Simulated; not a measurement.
Someone proposes this structure and relaxes it. C2H12Si3 (intended: SMILES C[SiH2]C([SiH3])[SiH3]), all coordinates scaled by 1.40.

```xyz
17

C      3.1434    -1.5436    -0.3792
Si     1.7132     0.5522     0.2527
C     -0.7337     0.2893    -0.6412
Si    -2.0471     2.5138    -0.2380
Si    -1.9433    -1.6684     0.6046
H      3.0984    -1.7552    -1.9171
H      4.6127    -1.3185     0.0700
H      2.5745    -2.7995     0.3344
H      2.5683     2.2164    -0.6058
H      1.6885     0.7838     2.2982
H     -0.6965    -0.0128    -2.1639
H     -1.1081     4.0542    -1.2295
H     -3.9680     2.3156    -0.9513
H     -2.1030     2.9286     1.7781
H     -3.8865    -1.8060    -0.0607
H     -0.9754    -3.4428     0.2171
H     -1.9374    -1.3072     2.6316
```
Charge 0, spin multiplicity 1.

Does this structure survive relaxation with PBE0/def2-TZVP, restricted as run, and what comes out?

After 32 energy evaluations the energy has fallen by 598.9 kcal/mol and the intended bonds are there. At the start all of them were too long to count as bonds; among those that close up are C1–Si2 (2.61 → 1.87 Å), C1–H6 (1.55 → 1.09 Å), C1–H7 (1.55 → 1.09 Å), C1–H8 (1.55 → 1.09 Å), Si2–C3 (2.62 → 1.88 Å), Si2–H9 (2.06 → 1.49 Å), Si2–H10 (2.06 → 1.49 Å), C3–Si4 (2.61 → 1.87 Å). The end point (C1): minimum.

Final geometry:
```xyz
17

C      2.3329    -1.0321    -0.4395
Si     1.2246     0.2883     0.2845
C     -0.5358     0.1631    -0.3646
Si    -1.4129     1.8140    -0.2326
Si    -1.5026    -1.1824     0.5082
H      2.4023    -0.9303    -1.5254
H      3.3424    -0.9510    -0.0291
H      1.9545    -2.0316    -0.2134
H      1.7808     1.6357    -0.0348
H      1.1826     0.1670     1.7698
H     -0.4837    -0.0979    -1.4295
H     -0.8863     2.7672    -1.2457
H     -2.8802     1.6650    -0.4434
H     -1.1957     2.3898     1.1217
H     -2.7119    -1.5544    -0.2743
H     -0.6777    -2.4084     0.6992
H     -1.9333    -0.7020     1.8487
```

Another start of this set ends 1.91 kcal/mol lower at this level (C[SiH2][Si@H](C)[SiH3]; C1). Bonds are judged by distance (1.2 times the sum of covalent radii, 1.32 for bridging hydrogen, 1.5 where pieces are held stiffly; atoms across a flat four-ring of two O, N, S or halogen bridges, and doubly bridged s-block atoms, are not joined).
